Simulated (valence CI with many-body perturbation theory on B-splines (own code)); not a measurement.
Results of a calculation; reference values are marked as such.
# Basis-set convergence for Lr LXIV

Level of theory: configuration interaction combined with many-body perturbation theory (CI+MBPT): four valence electrons over a frozen Dirac-Fock core [Kr], radial functions for each j: 7 s, 7 p, 8 d, 6 f, 4 g, 1 h, with the one-electron correlation potential Σ1, the two-electron term Σ2, the three-electron term Σ3, Breit, model QED; selected CI, second order for the rest, scaled by the run's own slope (own B-spline code, finite nucleus).

No measured spectrum was set against this ion. As an estimate, large intervals hold to a few tenths of a per cent, small ones and those within an open d or f shell to about a per cent. The list stops below the first excitations out of the core. Only levels of the ground parity were solved; by the run's estimate the other parity begins above the list, which can be wrong where configurations are misplaced.

The reference run has the lowest level (4d3/2^4) J=0 and an ionisation energy of 4362.24 eV. Its largest variational space holds 17134 state functions.

Levels are named by their leading jj configuration (3d3/2^4 stands for four electrons in 3d with j = 3/2), which in mixed levels can hold well under half, so a name can repeat and another be missing. Letters in brackets count levels of one name in rising energy.

Changed runs:
A. basis 6 s, 6 p, 5 d, 5 f, 1 g
B. basis 5 s, 5 p, 4 d, 4 f

Excitation energies of the reference run in cm⁻¹, and shifts in cm⁻¹:

```tsv
Level	Reference	A	B
(4d3/2^3 4d5/2) J=1	791403	-265	-552
(4d3/2^3 4d5/2) J=4	854791	-26	+239
(4d3/2^3 4d5/2) J=2	874103	-79	+470
(4d3/2^3 4d5/2) J=3	888152	-58	+529
(4d3/2^2 4d5/2^2) J=2 [a]	1623470	-356	-525
(4d3/2^2 4d5/2^2) J=0	1627620	-323	-748
(4d3/2^2 4d5/2^2) J=4 [a]	1645530	-261	-326
(4d3/2^2 4d5/2^2) J=3 [a]	1653130	-311	-284
(4d3/2^2 4d5/2^2) J=5	1672660	-160	+90
(4d3/2^2 4d5/2^2) J=6	1690570	-54	+387
(4d3/2^2 4d5/2^2) J=1	1699880	-169	+369
(4d3/2^2 4d5/2^2) J=3 [b]	1709980	-102	+555
Ionisation energy (eV)	4362.24	-0.07	-0.16
```

Time and hardware: 3 timed runs behind this took 47 to 73 s of wall time each, on one thread of Arm Neoverse N1. The hosts were shared with other jobs.
